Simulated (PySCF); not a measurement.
## Two-component Hartree-Fock for Db⁹³⁺ (dubnium, charge +93)

Start: [Ne] 3s2. Calculated with PySCF 2.14 in an uncontracted even-tempered set (16 s from 16 bohr⁻², ratio 2.6; 15 p from 20 bohr⁻², ratio 2.6; 6 d from 21 bohr⁻², ratio 2.8; 4 f from 280 bohr⁻², ratio 2.8): generalised Hartree-Fock with the X2C-1e Hamiltonian and a Gaussian nucleus; spin-orbit coupling (SO) screened by Boettger's factors.

```
spinor shell  electrons  ε, screened SO (eV)  weight of nominal j (screened SO)  rms radius, screened SO (bohr)
       1s1/2          2            -172115.9                              1.000                          0.0122
       2s1/2          2             -41905.5                              1.000                          0.0493
       2p1/2          2             -41014.0                              1.000                          0.0407
       2p3/2          4             -33274.8                              1.000                          0.0516
       3s1/2          2             -16900.7                              1.000                           0.120
```

```csv
quantity,screened SO
E (hartree),-26220.60231
M_J,0
⟨J²⟩,0.000
⟨L²⟩,0.191
⟨S²⟩,0.191
```

Breit and QED terms are absent; they matter most for the inner s and p1/2 levels.

Densities and radii are taken from the X2C orbitals without a picture-change correction, which distorts them close to the nucleus.
